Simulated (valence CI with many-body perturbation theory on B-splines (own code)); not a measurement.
The numbers below are computed, except where a source is named.
**A CI+MBPT run for Th59+**

The program does CI of the valence electrons with many-body perturbation theory for a frozen closed Dirac-Fock core.

Command, and the settings that its task file holds:

```sh
python run_cv.py task.json out
```

```
atom Th  Z=90  mass_number=232  rms_radius_fm=5.7848
core [Ar] 3d10
valence 4s2 4p1
avg = 1
basis = S
breit = 1
cap = 3000
capref = 1200
cscale = 1
de = 0.0
dress = 0
eps = 2e-08
extrap = 1
h = 0.27
hh = 1
l2 = 3
lcore = 6
maxit = 60
n2 = 5
natural = 1
nlev = 20
nno = [3, 3, 3, 2, 1]
nroot = 26
ns = 4
nsp = [3, 3, 2, 1, 0]
pt2 = 0
qed = 1
rpa = 1
s1 = 1
s2 = 1
s3 = 1
screen = 1
tol = 2e-05
whole = 1
```

Log. The first blocks belong to the next ion, which gives the ionisation energy. Fields: 2J, parity (1 odd), roots, reference size, generating configurations, candidates as configurations/state functions, variational space P, stored matrix elements, Davidson steps; e2 is the range of second-order energies in hartree. The first line gives the box (bohr), its intervals, the orbitals and the steps of their self-consistent field. Window is the range of levels sought, series limit the energy at which the first omitted orbital would enter, core excitation an estimate of the first excitation out of the core, left out the lowest levels not solved, and shifts from estimates the range by which levels moved from their first estimate, all in cm⁻¹.

```
rmax 1.9 intervals 55 orbitals 36 references ['4s2 4p', '4s 4p2', '4s2 4d', '4s2 4f', '4p3'] scf 2 t 1.0
2J=0 par=0 roots 2 ref 15 generators 2 cand 92/92 P 106/106 nnz 0 it 0
2J=0 par=0 roots 2 ref 15 generators 4 cand 1/1 P 107/107 nnz 0 it 0
reference levels 485, estimated 51, window 5785797 1/cm; series limit 15919170, core excitation 21313884
2J=1 par=1 roots 3 ref 30 generators 6 cand 1125/1681 P 423/600 nnz 0 it 0
2J=1 par=1 roots 3 ref 30 generators 11 cand 947/1447 P 932/1389 nnz 0 it 5
2J=1 par=0 roots 3 ref 38 generators 6 cand 1133/1677 P 421/599 nnz 0 it 0
2J=1 par=0 roots 3 ref 38 generators 9 cand 743/1116 P 822/1194 nnz 0 it 0
2J=3 par=1 roots 6 ref 49 generators 8 cand 1344/2791 P 347/600 nnz 0 it 0
2J=3 par=1 roots 6 ref 49 generators 17 cand 1484/3285 P 1227/2520 nnz 1e+06 it 5
2J=3 par=0 roots 5 ref 58 generators 8 cand 1581/3361 P 321/600 nnz 0 it 0
2J=3 par=0 roots 5 ref 58 generators 14 cand 1295/2819 P 1049/2086 nnz 0 it 5
2J=5 par=0 roots 4 ref 60 generators 7 cand 1822/4380 P 330/600 nnz 0 it 0
2J=5 par=0 roots 4 ref 60 generators 14 cand 1526/3840 P 1050/2264 nnz 0 it 5
2J=5 par=1 roots 4 ref 49 generators 7 cand 1598/3759 P 324/600 nnz 0 it 0
2J=5 par=1 roots 4 ref 49 generators 13 cand 1532/3818 P 1136/2549 nnz 1e+06 it 5
2J=7 par=1 roots 2 ref 42 generators 5 cand 1432/3365 P 311/599 nnz 0 it 0
2J=7 par=1 roots 2 ref 42 generators 7 cand 1145/2808 P 796/1746 nnz 0 it 5
left out: unestimated 8406075, estimated 6835987, shifts from estimates -2165 to 1420
```

(1) What became of the run, and why?

Results:

(1) It gave no result: the setting left no core shell for the response of the core. The program said: "need at least one array to concatenate".

Run time: the run behind this lasted 5.9 s of wall time on one thread of Arm Neoverse V2. The host was shared with other jobs, which can slow a run.
